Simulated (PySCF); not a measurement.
## A survey of $^{17}$O NMR shifts

Computational details: PBE0/pcSseg-1 with gauge-including orbitals, structure optimised with GFN2-xTB, in PySCF 2.14 (a single conformation, non-relativistic, averaged over atoms made equivalent by symmetry, fast rotation or ring inversion, in vacuum).

Shieldings were converted by a linear fit to measured shifts: $^{17}$O (scatter 10.7 ppm rms, 12.2 ppm with the 3 outliers that the fit left out vs liquid water, solution or neat liquid). A few per cent of atoms miss by over 2 rms, more outside the fitted compound classes.

Q: Give the $^{17}$O shifts of `C=P1(CP)CCOCC1`, `C=CO[Si]1(F)CCOCC1`, `CC(C)[C@@H](C)[C@@H](C)O`, `COC(=O)c1cpc(Cl)o1`.

A: 
| compound | environment | δ (ppm) |
| --- | --- | --- |
| C=P1(CP)CCOCC1 | ether oxygen | -0.6 |
| [CH2:1]=[CH:2][O:3][Si:4]1([F:5])[CH2:6][CH2:7][O:8][CH2:9][CH2:10]1 | O3: oxygen bonded to C, Si | 90.1 |
| [CH2:1]=[CH:2][O:3][Si:4]1([F:5])[CH2:6][CH2:7][O:8][CH2:9][CH2:10]1 | O8: ether oxygen | 10.9 |
| CC(C)[C@@H](C)[C@@H](C)O | alcohol oxygen | 15.3 |
| [CH3:1][O:2][C:3](=[O:4])[c:5]1[cH:6][p:7][c:8]([Cl:9])[o:10]1 | O4: ester carbonyl oxygen | 333.4 |
| [CH3:1][O:2][C:3](=[O:4])[c:5]1[cH:6][p:7][c:8]([Cl:9])[o:10]1 | O10: aromatic ring oxygen | 295.0 |
| [CH3:1][O:2][C:3](=[O:4])[c:5]1[cH:6][p:7][c:8]([Cl:9])[o:10]1 | O2: ester alkoxy oxygen | 127.7 |

Q: Match the shifts 618.2, 567.0, 86.5, -11.8 ppm to `CC1=CCOCC1(F)F`, `C=C(F)[C@@H](F)[C@@H](C)C=O`, `C=C(C=O)[C@H](C)C(F)F`, `CC1=C(F)[P@]1(=O)CC(C)C`.

A: 618.2: C=C(F)[C@@H](F)[C@@H](C)C=O (aldehyde oxygen); 567.0: C=C(C=O)[C@H](C)C(F)F (aldehyde oxygen); 86.5: CC1=C(F)[P@]1(=O)CC(C)C (P=O oxygen); -11.8: CC1=CCOCC1(F)F (ether oxygen).

Cost: 8 timed runs behind this (PBE0/pcSseg-1 NMR shielding; inputs of 14 to 24 atoms) took 26 s to 2.6 min of wall time each (median 57 s), on one thread of various AMD EPYC and Arm Neoverse processors (where recorded). Some hosts were shared with other jobs.
